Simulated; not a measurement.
Consider the ligand exchange at a B–C bond: `BC[SiH2]CF` + `OBF` → `BOBF` + `C[SiH2]CF`.

Program: an electronic-structure code. Geometries: PBE0-D4/def2-TZVP. ΔE: electronic, gas phase. CCSD(T)/CBS is the MP2 limit (def2-TZVPP, def2-QZVPP) plus CCSD(T) − MP2 in def2-TZVPP, frozen cores. This one scheme is used for every species. Functionals use def2-TZVPP. Each species was taken in one conformer, which may not be the lowest.

`BC[SiH2]CF`:

```xyz
13

B    -1.919   -1.023    0.767
C    -0.407   -0.778    0.755
Si   -0.068    0.579   -0.515
C     1.804    0.861   -0.620
F     2.453   -0.330   -0.935
H    -2.420   -1.779   -0.015
H    -2.633   -0.410    1.510
H     0.193   -1.617    0.388
H     0.006   -0.391    1.692
H    -0.579    0.192   -1.855
H    -0.685    1.873   -0.114
H     2.204    1.224    0.333
H     2.050    1.599   -1.391
```

`OBF`:

Cartesian coordinates in Å:
```
O 0.754 0.660 0.061
B -0.064 -0.393 -0.108
F -1.363 -0.284 0.167
H 0.304 1.447 0.385
H 0.369 -1.430 -0.505
```

`BOBF`:

Cartesian coordinates in Å:
```
B -1.107 -0.457 0.286
O -0.016 -0.421 -0.530
B 1.066 0.386 -0.345
F 2.040 0.302 -1.226
H -1.158 0.258 1.248
H -1.983 -1.217 -0.002
H 1.158 1.149 0.570
```

`C[SiH2]CF`:

```xyz
11

C    -1.003   -0.940    0.782
Si    0.637   -0.412    0.067
C     0.458    1.226   -0.870
F    -0.061    2.208   -0.026
H    -0.900   -1.859    1.363
H    -1.736   -1.118   -0.008
H    -1.395   -0.162    1.441
H     1.651   -0.240    1.142
H     1.150   -1.410   -0.914
H    -0.222    1.125   -1.724
H     1.420    1.582   -1.253
```

| level | ΔE (kJ/mol) |
| --- | --- |
| CAM-B3LYP-D4 | -100.8 |
| ωB97X-V | -95.3 |
| B2PLYP | -99.5 |
| PBE0 | -89.9 |
| BHLYP | -105.4 |
| LC-ωPBE | -92.5 |
| CCSD/def2-TZVPP | -97.3 |
| CCSD(T)/def2-TZVPP | -95.0 |

Problem. What does CCSD(T)/CBS give? (An estimate is asked.)

Solution. The program gave: -94.8 kJ/mol. The listed levels differ from it by -6.0, -0.5, -4.7, 4.9, -10.6, 2.3, -2.5, -0.2 kJ/mol.

Largest T1 diagnostic among the species: 0.013.

From PBE to PBE0 (25 % exact exchange), in def2-TZVPP and without D4, ΔE moves by −3.6 kJ/mol. At CCSD(T), def2-SVP lies −9.7 kJ/mol from the extrapolated value and def2-TZVPP −0.2 kJ/mol.

CCSD(T)/CBS has its own doubt, a few kJ/mol and more with outer-core shells, so smaller differences from it don't rank the levels.

Wall-clock times of runs on species here (5 to 13 atoms): PBE0-D4/def2-TZVPP single point (4 runs), 1.6 to 3.8 s each on 2 to 4 threads; CAM-B3LYP-D4/def2-TZVPP single point (4 runs), 1.9 to 5 s each on 2 to 4 threads; B3LYP-D4/def2-TZVPP single point (4 runs), 2.2 to 6.5 s each on 2 to 4 threads; PBE0-D4/def2-TZVP relaxation (4 runs), 13 to 43 s each on 2 to 4 threads; CCSD(T)/def2-QZVPP single point, 80 s on 2 threads; CCSD(T)/def2-TZVPP single point (4 runs), 9.5 s to 8.8 min each on 2 to 4 threads. They ran on Arm Neoverse V1 or Arm Neoverse V2 (where recorded). Some hosts were shared, so the times are rough. The program was a development build.
